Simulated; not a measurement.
Species: Sn. Configuration: [Kr] 4d10 5s2 5p2. All-electron calculation, scalar-relativistic Kohn-Sham, r2SCAN, spin-unpolarised, spherical densities, finite nucleus; meta-GGA in the generalised Kohn-Sham scheme; Fermi nuclear charge, rms radius 4.6519 fm. Program: a radial shooting solver on a logarithmic mesh with Libxc functionals.

Local quantities along the radius. ELF = 1/(1 + alpha^2) is the electron localisation function; alpha = (tau - tau_W)/tau_unif compares the Pauli kinetic energy density with that of the uniform gas; s = |grad rho|/(2 (3 pi^2)^(1/3) rho^(4/3)) is the reduced gradient; r v_xc is r times the local exchange-correlation potential (hartree bohr, multiplicative part alone). tau is taken from the large components.

| r (bohr) | ELF | alpha | s | r v_xc |
|---|---|---|---|---|
| 0.002439 | 0.999 | 0.02508 | 0.5544 | -0.1649 |
| 0.003253 | 0.999 | 0.02759 | 0.5252 | -0.2006 |
| 0.004373 | 0.999 | 0.03198 | 0.5103 | -0.2466 |
| 0.00588 | 0.998 | 0.03947 | 0.5098 | -0.3026 |
| 0.007905 | 0.997 | 0.05276 | 0.5242 | -0.3686 |
| 0.01063 | 0.994 | 0.07808 | 0.5551 | -0.4434 |
| 0.01429 | 0.983 | 0.1313 | 0.6051 | -0.5253 |
| 0.01921 | 0.939 | 0.2559 | 0.6719 | -0.6137 |
| 0.02562 | 0.767 | 0.5516 | 0.7278 | -0.6598 |
| 0.03445 | 0.431 | 1.150 | 0.6789 | -0.5665 |
| 0.04632 | 0.321 | 1.454 | 0.4411 | -0.7018 |
| 0.06227 | 0.534 | 0.9333 | 0.2836 | -0.8669 |
| 0.08372 | 0.745 | 0.5853 | 0.3508 | -1.038 |
| 0.1126 | 0.677 | 0.6906 | 0.4966 | -1.084 |
| 0.1513 | 0.353 | 1.354 | 0.4781 | -0.9830 |
| 0.2019 | 0.421 | 1.172 | 0.2273 | -1.149 |
| 0.2714 | 0.735 | 0.6004 | 0.3062 | -1.455 |
| 0.3649 | 0.696 | 0.6606 | 0.5928 | -1.387 |
| 0.4906 | 0.210 | 1.940 | 0.6581 | -0.9897 |
| 0.6595 | 0.485 | 1.030 | 0.1903 | -1.307 |
| 0.8867 | 0.766 | 0.5521 | 0.4047 | -1.447 |
| 1.192 | 0.595 | 0.8256 | 0.7105 | -1.295 |
| 1.59 | 0.291 | 1.560 | 0.9101 | -0.9734 |
| 2.138 | 0.318 | 1.464 | 0.8322 | -0.9689 |
| 2.874 | 0.576 | 0.8587 | 0.9808 | -0.9194 |
| 3.864 | 0.508 | 0.9845 | 1.532 | -0.7792 |
| 5.195 | 0.187 | 2.085 | 2.783 | -0.3300 |
| 6.985 | 0.026 | 6.106 | 5.954 | -0.2581 |
| 9.391 | 0.002 | 25.61 | 16.16 | -0.1252 |

On this mesh the ELF has minima near r = 0.046, 0.17, 0.49, 1.9 bohr, which separate the shells, and maxima near 0.097 (0.75), 0.32 (0.77), 0.89 (0.77), 3.3 (0.59).

The run behind this took 0.16 s of wall time on one thread of Arm Neoverse N1. The host was shared with other jobs.
